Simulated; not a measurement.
H3BFSi, SMILES `F[B-][SiH3]` (charge -1, multiplicity 3).

Cartesian coordinates (Å):
SMILES: F[B-][SiH3]
```xyz
6

F      2.5294     0.0576     0.3222
B      1.4053    -0.3669    -0.3611
Si    -0.4858     0.0021    -0.0440
H     -1.0047     1.4381    -0.1070
H     -1.3064    -0.7041    -1.0799
H     -1.1378    -0.4269     1.2698
```
Charge -1, spin multiplicity 3.

**Question.** Give the CASSCF energy and the corrected energy for the program with frozen-core SC-NEVPT2@CASSCF(2e,2o)/aug-cc-pVTZ // B3LYP-D3(BJ)/def2-TZVPD.

**Answer.** 
| Quantity | Result |
|---|---|
| CASSCF energy | -414.8276 Ha |
| corrected energy | -415.3086 Ha |

A triplet with two electrons in two orbitals is a single configuration, so both natural occupations are 1 by construction and the CASSCF energy equals the ROHF energy.
